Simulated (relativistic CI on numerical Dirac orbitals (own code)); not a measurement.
## Level scheme of Og70+

Method of calculation: Dirac-Coulomb-Breit CI, KLI orbitals optimised for each configuration, model QED (radiative potential, 1s self-energy scaled to tabulated hydrogen-like ionisation energies up to Z = 110 and extrapolated), unscaled Slater integrals (own radial code, finite nucleus).

Configurations in the expansion (outside the closed core [Ar] 3d10): 4s²4p⁶4d¹⁰4f², 4s²4p⁶4d⁹4f³, 4s²4p⁶4d¹⁰4f5s, 4s²4p⁵4d¹⁰4f³, 4s²4p⁶4d¹⁰5s², 4s²4p⁶4d¹⁰4f5p, 4s²4p⁶4d⁹4f²5s, 4s4p⁶4d¹⁰4f³, 4s²4p⁶4d¹⁰5s5p, 4s²4p⁶4d⁹4f5s², 4s²4p⁶4d¹⁰4f5d, 4s²4p⁶4d⁹4f²5p, 4s²4p⁶4d¹⁰5s5d, 4s²4p⁶4d¹⁰5p², 4s²4p⁶4d¹⁰4f5f, 4s²4p⁶4d⁹4f5s5p. Levels of other configurations are missing.

```tsv
No.	Configuration	Term	J	E (eV)	%	Landé g	jj configuration (%)
41	4s²4p⁶4d⁹4f³	³F°	3	491.468	30	1.019	4d5/2^5 4f5/2^2 4f7/2 (97)
42	4s²4p⁶4d⁹4f³	³H°	4	491.611	28	0.999	4d5/2^5 4f5/2^2 4f7/2 (98)
43	4s²4p⁶4d⁹4f³	³K°	6	492.042	30	1.017	4d5/2^5 4f5/2^2 4f7/2 (99)
44	4s²4p⁶4d⁹4f³	⁵G°	5	492.536	30	1.133	4d5/2^5 4f5/2^2 4f7/2 (98)
45	4s²4p⁶4d⁹4f³	³M°	10	493.182	37	1.040	4d5/2^5 4f5/2^2 4f7/2 (99)
46	4s²4p⁶4d⁹4f³	³L°	7	493.357	34	1.029	4d5/2^5 4f5/2^2 4f7/2 (99)
47	4s²4p⁶4d⁹4f³	³F°	2	493.387	27	1.173	4d5/2^5 4f5/2^2 4f7/2 (99)
48	4s²4p⁶4d⁹4f³	³H°	5	494.060	28	1.028	4d5/2^5 4f5/2^2 4f7/2 (98)
49	4s²4p⁶4d⁹4f³	³F°	4	494.394	28	1.214	4d5/2^5 4f5/2^2 4f7/2 (98)
50	4s²4p⁶4d⁹4f³	⁵G°	2	494.618	31	0.784	4d5/2^5 4f5/2^2 4f7/2 (96)
51	4s²4p⁶4d⁹4f³	³I°	6	495.449	33	1.041	4d5/2^5 4f5/2^2 4f7/2 (98)
52	4s²4p⁶4d⁹4f³	³P°	0	495.832	45		4d5/2^5 4f5/2^2 4f7/2 (97)
53	4s²4p⁶4d⁹4f³	³I°	7	495.901	40	1.083	4d5/2^5 4f5/2^2 4f7/2 (97)
54	4s²4p⁶4d⁹4f³	³D°	1	496.294	32	1.065	4d5/2^5 4f5/2^2 4f7/2 (99)
55	4s²4p⁶4d⁹4f³	³K°	8	496.420	36	1.060	4d5/2^5 4f5/2^2 4f7/2 (99)
56	4s²4p⁶4d⁹4f³	¹I°	6	496.657	27	1.025	4d5/2^5 4f5/2^2 4f7/2 (98)
57	4s²4p⁶4d⁹4f³	³H°	4	497.191	29	1.060	4d5/2^5 4f5/2^2 4f7/2 (99)
58	4s²4p⁶4d⁹4f³	³G°	3	498.285	21	1.063	4d5/2^5 4f5/2^2 4f7/2 (98)
59	4s²4p⁶4d⁹4f³	³D°	2	499.415	31	1.158	4d5/2^5 4f5/2^2 4f7/2 (99)
60	4s²4p⁶4d⁹4f³	³I°	6	499.625	25	1.054	4d5/2^5 4f5/2^2 4f7/2 (98)
61	4s²4p⁶4d⁹4f³	³H°	5	500.634	31	1.000	4d5/2^5 4f5/2^2 4f7/2 (98)
62	4s²4p⁶4d⁹4f³	³F°	2	501.703	40	0.836	4d5/2^5 4f5/2^2 4f7/2 (99)
63	4s²4p⁶4d⁹4f³	¹L°	8	502.085	36	1.026	4d5/2^5 4f5/2^2 4f7/2 (98)
64	4s²4p⁶4d⁹4f³	³D°	1	503.056	48	1.039	4d5/2^5 4f5/2^2 4f7/2 (99)
65	4s²4p⁶4d⁹4f³	³G°	3	503.839	37	0.992	4d5/2^5 4f5/2^2 4f7/2 (98)
66	4s²4p⁶4d⁹4f³	³H°	4	504.613	30	1.002	4d5/2^5 4f5/2^2 4f7/2 (98)
67	4s²4p⁶4d⁹4f³	³S°	1	504.700	24	1.489	4d5/2^5 4f5/2^2 4f7/2 (97)
68	4s²4p⁶4d⁹4f³	⁵I°	6	504.712	37	1.066	4d5/2^5 4f5/2^2 4f7/2 (99)
69	4s²4p⁶4d⁹4f³	⁵D°	0	505.525	57		4d5/2^5 4f5/2^2 4f7/2 (98)
70	4s²4p⁶4d⁹4f³	⁵F°	4	506.531	21	1.141	4d5/2^5 4f5/2^2 4f7/2 (97)
71	4s²4p⁶4d⁹4f³	³G°	5	507.077	30	1.065	4d5/2^5 4f5/2^2 4f7/2 (99)
72	4s²4p⁶4d⁹4f³	³L°	9	508.008	33	1.031	4d5/2^5 4f5/2^2 4f7/2 (97)
73	4s²4p⁶4d⁹4f³	¹K°	7	508.312	28	1.011	4d5/2^5 4f5/2^2 4f7/2 (98)
74	4s²4p⁶4d⁹4f³	³H°	6	509.590	33	1.066	4d5/2^5 4f5/2^2 4f7/2 (98)
75	4s²4p⁶4d⁹4f³	³I°	7	510.200	30	1.044	4d5/2^5 4f5/2^2 4f7/2 (97)
76	4s²4p⁶4d⁹4f³	³G°	3	510.296	20	1.137	4d5/2^5 4f5/2^2 4f7/2 (97)
77	4s²4p⁶4d⁹4f³	³I°	5	510.355	25	1.043	4d5/2^5 4f5/2^2 4f7/2 (99)
78	4s²4p⁶4d⁹4f³	³D°	1	510.764	26	1.072	4d5/2^5 4f5/2^2 4f7/2 (98)
79	4s²4p⁶4d⁹4f³	³G°	4	511.059	28	1.025	4d5/2^5 4f5/2^2 4f7/2 (99)
80	4s²4p⁶4d⁹4f³	³F°	2	511.287	24	1.083	4d5/2^5 4f5/2^2 4f7/2 (97)
81	4s²4p⁶4d⁹4f³	³G°	3	512.252	21	1.123	4d5/2^5 4f5/2^2 4f7/2 (98)
82	4s²4p⁶4d⁹4f³	⁵D°	2	512.265	32	1.268	4d5/2^5 4f5/2^2 4f7/2 (96)
83	4s²4p⁶4d⁹4f³	³K°	8	512.779	33	1.037	4d5/2^5 4f5/2^2 4f7/2 (98)
84	4s²4p⁶4d⁹4f³	³D°	1	514.143	35	0.942	4d5/2^5 4f5/2^2 4f7/2 (97)
85	4s²4p⁶4d⁹4f³	³G°	5	514.615	24	1.084	4d5/2^5 4f5/2^2 4f7/2 (98)
86	4s²4p⁶4d⁹4f³	³F°	4	515.687	21	1.103	4d5/2^5 4f5/2^2 4f7/2 (99)
87	4s²4p⁶4d⁹4f³	³F°	3	516.128	24	1.140	4d5/2^5 4f5/2^2 4f7/2 (98)
88	4s²4p⁶4d⁹4f³	³F°	2	517.005	30	1.007	4d5/2^5 4f5/2^2 4f7/2 (98)
89	4s²4p⁶4d⁹4f³	³H°	6	517.524	29	1.046	4d5/2^5 4f5/2^2 4f7/2 (98)
90	4s²4p⁶4d⁹4f³	³I°	7	519.049	34	1.051	4d5/2^5 4f5/2^2 4f7/2 (98)
91	4s²4p⁶4d⁹4f³	³F°	3	519.806	28	1.078	4d5/2^5 4f5/2^2 4f7/2 (98)
92	4s²4p⁶4d⁹4f³	³G°	4	519.938	31	1.067	4d5/2^5 4f5/2^2 4f7/2 (97)
93	4s²4p⁶4d⁹4f³	³H°	5	519.976	31	1.045	4d5/2^5 4f5/2^2 4f7/2 (96)
94	4s²4p⁶4d⁹4f³	³H°	4	527.893	38	0.848	4d5/2^5 4f5/2^2 4f7/2 (88)
95	4s²4p⁶4d⁹4f³	³G°	3	528.961	33	0.851	4d5/2^5 4f5/2^2 4f7/2 (87)
96	4s²4p⁶4d⁹4f³	³H°	6	529.118	42	1.138	4d5/2^5 4f5/2^2 4f7/2 (94)
97	4s²4p⁶4d⁹4f³	³D°	2	529.219	30	1.137	4d5/2^5 4f5/2^2 4f7/2 (97)
98	4s²4p⁶4d⁹4f³	³D°	1	532.379	39	0.795	4d5/2^5 4f5/2^2 4f7/2 (88)
99	4s²4p⁶4d⁹4f³	³I°	5	539.670	61	0.870	4d5/2^5 4f5/2^2 4f7/2 (91)
100	4s²4p⁶4d⁹4f³	³G°	5	540.623	42	1.155	4d5/2^5 4f5/2^2 4f7/2 (91)
101	4s²4p⁶4d⁹4f³	³F°	4	540.912	43	1.168	4d5/2^5 4f5/2^2 4f7/2 (91)
102	4s²4p⁶4d⁹4f³	³D°	3	541.517	33	1.141	4d5/2^5 4f5/2^2 4f7/2 (92)
103	4s²4p⁶4d⁹4f³	⁵H°	6	542.990	26	1.141	4d5/2^5 4f5/2 4f7/2^2 (98)
104	4s²4p⁶4d⁹4f³	⁵L°	9	543.347	59	1.098	4d5/2^5 4f5/2 4f7/2^2 (99)
105	4s²4p⁶4d⁹4f³	³F°	2	543.793	42	0.833	4d5/2^5 4f5/2^2 4f7/2 (87)
106	4s²4p⁶4d⁹4f³	³G°	4	545.506	25	1.168	4d5/2^5 4f5/2 4f7/2^2 (97)
107	4s²4p⁶4d⁹4f³	³G°	3	545.967	53	0.848	4d5/2^5 4f5/2^2 4f7/2 (87)
108	4s²4p⁶4d⁹4f³	⁵H°	7	546.869	36	1.159	4d5/2^5 4f5/2 4f7/2^2 (97)
109	4s²4p⁶4d⁹4f³	⁵K°	8	547.126	43	1.113	4d5/2^5 4f5/2 4f7/2^2 (98)
110	4s²4p⁶4d⁹4f³	³G°	4	547.884	39	1.064	4d5/2^5 4f5/2 4f7/2^2 (99)
```

Energies count from the lowest computed level; ° marks odd parity. Filled j subshells are mostly left out of the jj labels.

The mean weight of the leading LS term, summed over parents, in these 70 levels is 33 %, and that of the leading jj configuration (from the same eigenvectors) 97 %, so jj coupling describes them better and the LS labels are nominal.

At this charge energies of transitions that change n are usually good to better than 1 %, and those within a shell (Δn = 0) to a few per cent.

LS names give the leading component of a level, which can be under half, so a name can repeat, a term be missing and a line seem to break the LS rules.

Cost: the run behind this took 1.7 s on one thread (processor not recorded).
